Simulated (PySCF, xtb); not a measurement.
C₂H₄BClO₂Si, SMILES [SiH2](C#CB(O)O)Cl. Other conformers were not sampled.

Harmonic wavenumbers (cm⁻¹) from GFN2-xTB run with xtb 6.7.1 at its own minimum, in rising order: 7, 53, 76, 141, 211, 290, 327, 465, 480, 484, 490, 548, 552, 567, 587, 701, 769, 855, 914, 964, 1224, 1318, 2255, 2256, 2281, 3658, 3664.

Task: What does PBE-D3(BJ)/def2-SVP (PySCF) give at its own minimum? (Estimate from the structure and the level; the computed values follow.)

Result: 13, 50, 99, 136, 290, 304, 346, 473, 515, 529, 545, 565, 586, 640, 699, 834, 849, 909, 973, 991, 1299, 1447, 2173, 2192, 2196, 3771, 3775. Paired by order, the mean absolute difference is 57 cm⁻¹ and the zero-point energies are 37.4 and 38.9 kcal/mol.
